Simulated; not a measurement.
`C[Se]B(F)F` + PH₃ → `C[Se]P` + `FBF` at 400 K and 1 bar (ligand exchange at the Se–B bond).

Gas-phase electronic energies from the program, PBE0-D4/def2-TZVP geometries. CCSD(T)/CBS adds triple-zeta CCSD(T) − MP2 to the extrapolated MP2 energy (def2 sets, frozen cores). This one scheme is used for every species. For Se outer-core shells are correlated without core-valence functions, which leaves a few kJ/mol of doubt a bond. Scalar relativity is left out up to krypton. One conformer a species, not always the lowest.

```csv
species,CCSD(T)/CBS energy (Eh),H − E (kJ/mol),S (J/(mol·K))
`C[Se]B(F)F`,-2665.08866,154.8,374.6
PH₃,-342.72256,77.1,221.7
`C[Se]P`,-2782.70431,172.0,349.5
`FBF`,-225.09427,62.5,257.9
```

H − E and S are ideal-gas, rigid-rotor, harmonic terms from PBE0-D4/def2-TZVP, for one conformer and one mirror image of each species. 1 Eh = 2625.50 kJ/mol, R = 8.31446 J/(mol·K).

By hand: ΔE, ΔH, ΔS and ΔG.

ΔE = (-2782.70431) + (-225.09427) − (-2665.08866) − (-342.72256) = 0.01264 Eh = 33.2 kJ/mol. Δ(H − E) = 172.0 + 62.5 − 154.8 − 77.1 = 2.6, so ΔH = 35.8 kJ/mol. ΔS = 349.5 + 257.9 − 374.6 − 221.7 = 11.1 J/(mol·K). ΔG = 35.8 − 400 × (11.1)/1000 = 31.4 kJ/mol.

By hand: the equilibrium constant, and the temperature at which ΔG would vanish if ΔH and ΔS stayed fixed.

log₁₀ K = −ΔG/(RT ln 10) = -4.1. ΔG = 0 at ΔH/ΔS = 3225 K, far beyond where these terms or the molecules hold.

The number of gas molecules stays the same, so ΔS is small and ΔH decides. A doubt of 5 kJ/mol in ΔE shifts log₁₀ K by 0.7 here. Other conformers and mirror images would add mixing entropy, several J/(mol·K) or more a flexible species. These are equilibria of isolated gas molecules and say nothing of rates. Largest T1 diagnostic: 0.013 (customary marks: 0.02 for closed shells, 0.045 for open ones).

Wall times of runs on species here (4 to 8 atoms): PBE0-D4/def2-TZVP relaxation (4 runs), 2.5 to 29 s each; PBE0-D4/def2-TZVP vibrational analysis (4 runs), 8.5 s to 2.2 min each. They ran on 2 to 4 threads of Arm Neoverse V1 (where recorded). Some hosts were shared, so the times are rough. The program was a development build.
